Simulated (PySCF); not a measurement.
Method: TPSSh-D3(BJ)/def2-TZVP // BP86-D3(BJ)/def2-SVP run with PySCF. Gas-phase values, no solvent. One relaxed conformer stands for a flexible species; it need not be the lowest. 

Reference species: [Zr(formamidinato)(Cl)3] (neutral, multiplicity 1).

```json
{
  "charge on the central atom (Mulliken)": "1.41 e",
  "HOMO–LUMO gap": "4.44 eV",
  "LUMO": "-2.69 eV",
  "mean_distance_from_the_central_atom_to_its_bonded_neighbours": "2.370 Å"
}
```

Changed species: [Zr(formamidinato)(NH2)3] (X = NH2; the reference has X = Cl).

**Question.** Give the shifts of the charge on the central atom (Mulliken), HOMO–LUMO gap, LUMO and mean distance from the central atom to its bonded neighbours.

**Answer.** the charge on the central atom (Mulliken) rises by 0.29 e, to 1.70 e; the HOMO–LUMO gap rises by 0.56 eV, to 5.00 eV; the LUMO rises by 2.05 eV, to -0.64 eV; the mean distance from the central atom to its bonded neighbours decreases by 0.112 Å, to 2.258 Å.
